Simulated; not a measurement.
Z-matrix (Å, degrees):
```
B
H 1 1.1893
H 1 1.1893 2 123.27
C 1 1.5305 2 118.25 3 -175.33
O 4 1.2360 1 87.28 2 87.84
H 4 1.0992 5 122.37 1 179.85
```
Charge 0, multiplicity 1.

Level of theory: frozen-core CCSD(T)/cc-pVTZ // TPSSh-D3(BJ)/def2-TZVP.

```json
{
 "HF energy": "-139.15159 Ha",
 "MP2 correlation energy": "-0.49767 Ha"
}
```

Q: Estimate the CCSD correlation energy, the (T) correction, the total energy and the T1 diagnostic.

A: 
```json
{
 "CCSD correlation energy": "-0.51593 Ha",
 "(T) correction": "-0.02303 Ha",
 "CCSD(T) total energy": "-139.69055 Ha",
 "T1 diagnostic": "0.021"
}
```
